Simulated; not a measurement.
Calculated with an electronic-structure code (gas phase, PBE0-D4/def2-TZVP geometries, no zero-point term in ΔE). CBS: MP2 limit from def2 TZ/QZ plus the TZ coupled-cluster correction, frozen cores. Functionals use def2-TZVPP. HSE06 is defined as in plane-wave codes. def2 core potentials past Kr. For Y outer-core shells are correlated without core-valence functions, which leaves a few kJ/mol of doubt a bond. One conformer a species, not always the lowest.

Reaction (redistribution): `[NH2][Y]([OH])[F]` + `N[Si](N)(O)O` → `[NH2][Y]([NH2])[OH]` + `N[Si](O)(O)F`

```json
{"level": "LDA (SPW92)", "ΔE (kJ/mol)": "50.9"}
{"level": "r2SCANh-D4", "ΔE (kJ/mol)": "45.8"}
{"level": "PBE", "ΔE (kJ/mol)": "49.7"}
{"level": "r2SCAN", "ΔE (kJ/mol)": "46.0"}
{"level": "r2SCAN0", "ΔE (kJ/mol)": "44.5"}
{"level": "HSE06", "ΔE (kJ/mol)": "47.1"}
{"level": "MP2/def2-SVP", "ΔE (kJ/mol)": "57.5"}
{"level": "CCSD/CBS(def2)", "ΔE (kJ/mol)": "42.6"}
```

(1) What does CCSD(T)/CBS give? (An estimate is asked.)

(2) What do rigid-rotor, harmonic-oscillator terms from PBE0-D4/def2-TZVP frequencies (298.15 K, 1 bar) make of the CCSD(T)/CBS value? (An estimate is asked.)

Largest T1 diagnostic among the species: 0.014.

Answers

(1) Computed: +43.0 kJ/mol. The listed levels differ from it by 7.9, 2.8, 6.7, 3.0, 1.5, 4.1, 14.5, -0.4 kJ/mol.

(2) The program gave: ΔZPE = -1.8 kJ/mol, ΔH = +40.7 kJ/mol, ΔS = -13 J/(mol·K), ΔG = +44.7 kJ/mol.

At CCSD(T), def2-SVP lies +13.4 kJ/mol from the extrapolated value and def2-TZVPP −6.4 kJ/mol. Leaving LDA and LC-ωPBE aside and taking each functional with its dispersion term where it has one, the values, not all of them listed here, spread over 12.5 kJ/mol, from B2PLYP to revPBE-D4.

Wall-clock times of runs on species here (7 to 11 atoms): revPBE-D4/def2-TZVPP single point (4 runs), 0.8 to 3.5 s each; LC-wPBE/def2-TZVPP single point (2 runs), 2 to 3.7 s each; CCSD(T)/def2-SVP single point (4 runs), 1.7 to 9.5 s each; PBE0-D4/def2-TZVP vibrational analysis (4 runs), 61 s to 2.1 min each. They ran on 2 to 4 threads of Arm Neoverse V1 or Intel Xeon 6975P-C (where recorded). Some hosts were shared, so the times are rough. The program was a development build.
